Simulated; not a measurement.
Calculated with an electronic-structure code (gas phase, PBE0-D4/def2-TZVP geometries, no zero-point term in ΔE). CCSD(T)/CBS adds triple-zeta CCSD(T) − MP2 to the extrapolated MP2 energy (def2 sets, frozen cores). Functionals use def2-TZVPP. B3LYP here is the variant with VWN-RPA as its local correlation; programs differ in this. HSE06 is defined as in plane-wave codes. Elements past krypton have def2 core potentials. For Ge, Sn outer-core shells are correlated without core-valence functions, which leaves a few kJ/mol of doubt a bond. Scalar relativity is left out up to krypton. One conformer a species, not always the lowest.

`[F][Sn]([F])([F])[GeH3]` + dimethylamine → `C[N](C)[Sn]([F])([F])[F]` + GeH₄  (cleavage of the Sn–Ge bond)

| level | ΔE (kJ/mol) | difference from CCSD(T)/CBS |
| --- | --- | --- |
| LDA (SPW92) | 76.8 | 14.8 |
| PBE-D4 | 77.2 | 15.2 |
| revPBE-D4 | 71.7 | 9.7 |
| BLYP-D4 | 72.4 | 10.4 |
| r2SCAN-D4 | 70.5 | 8.5 |
| B97M-V | 61.6 | -0.4 |
| PBE0-D4 | 76.5 | 14.5 |
| B3LYP-D4 | 73.5 | 11.5 |
| r2SCANh-D4 | 71.8 | 9.8 |
| r2SCAN0-D4 | 73.3 | 11.3 |
| BHLYP-D4 | 72.7 | 10.7 |
| CAM-B3LYP-D4 | 69.6 | 7.6 |
| ωB97X-V | 65.7 | 3.7 |
| B2PLYP | 70.3 | 8.3 |
| PBE-QIDH | 68.9 | 6.9 |
| PBE | 81.9 | 19.9 |
| revPBE | 83.4 | 21.4 |
| r2SCAN | 72.0 | 10.0 |
| PBE0 | 80.7 | 18.7 |
| B3LYP | 81.0 | 19.0 |
| r2SCANh | 73.3 | 11.3 |
| r2SCAN0 | 75.0 | 13.0 |
| HSE06 | 80.5 | 18.5 |
| BHLYP | 77.4 | 15.4 |
| CAM-B3LYP | 73.9 | 11.9 |
| RPA@PBE/def2-TZVPP | 52.6 | -9.4 |
| HF/def2-SVP | 72.3 | 10.3 |
| MP2/def2-SVP | 48.4 | -13.6 |
| CCSD(T)/def2-SVP | 53.9 | -8.1 |
| HF/def2-TZVPP | 69.6 | 7.6 |
| MP2/def2-TZVPP | 57.5 | -4.5 |
| SCS-MP2/def2-TZVPP | 56.7 | -5.3 |
| CCSD/def2-TZVPP | 61.1 | -0.9 |
| CCSD(T)/def2-TZVPP | 57.5 | -4.5 |
| HF/def2-QZVPP | 69.0 | 7.0 |
| MP2/def2-QZVPP | 59.8 | -2.2 |
| SCS-MP2/def2-QZVPP | 58.6 | -3.4 |
| HF/CBS(def2) | 68.9 | 6.9 |
| MP2/CBS(def2) | 61.9 | -0.1 |
| CCSD/CBS(def2) | 65.6 | 3.6 |
| CCSD(T)/CBS | 62.0 | 0 |

**Question.** What do rigid-rotor, harmonic-oscillator terms from PBE0-D4/def2-TZVP frequencies (298.15 K, 1 bar) make of the CCSD(T)/CBS value? (An estimate is asked.)

**Answer.** Computed: ΔZPE = -11.5 kJ/mol, ΔH = +51.2 kJ/mol, ΔS = -23 J/(mol·K), ΔG = +58.1 kJ/mol. Modes under 50 cm⁻¹ make the entropy rough.

Largest T1 diagnostic among the species: 0.014.

At CCSD(T), def2-SVP lies −8.1 kJ/mol from the extrapolated value and def2-TZVPP −4.5 kJ/mol. In def2-TZVPP, CCSD(T) changes the Hartree–Fock value by −12.1 kJ/mol (the triples alone add −3.6 kJ/mol) and MP2 changes it by −12.1 kJ/mol. From BLYP to BHLYP (50 % exact exchange), in def2-TZVPP and without D4, ΔE moves by −5.0 kJ/mol.

CCSD(T)/CBS has its own doubt, a few kJ/mol and more with outer-core shells, so smaller differences from it don't rank the levels.

Wall times of runs on species here (5 to 13 atoms): revPBE-D4/def2-TZVPP single point (4 runs), 0.65 to 9.5 s each on 2 to 4 threads, plus one NVIDIA H100 GPU for one of the runs; PBE0-D4/def2-TZVPP single point (4 runs), 0.7 to 10 s each on 2 to 4 threads, plus one NVIDIA H100 GPU for one of the runs; r2SCAN-D4/def2-TZVPP single point (4 runs), 1.4 to 14 s each on 2 to 4 threads, plus one NVIDIA H100 GPU for one of the runs; wB97X-V/def2-TZVPP single point (4 runs), 1.9 to 9.5 s each on 2 to 4 threads, plus one NVIDIA H100 GPU for one of the runs; PBE0-D4/def2-TZVP relaxation (4 runs), 2.5 to 23 s each on 2 to 4 threads, plus one NVIDIA H100 GPU for one of the runs; PBE0-D4/def2-TZVP vibrational analysis (4 runs), 17 s to 1.9 min each on 2 to 4 threads, plus one NVIDIA H100 GPU for one of the runs. The processor was AMD EPYC 7R13 (where recorded). Some hosts and some GPUs were shared, and the program was a development build.
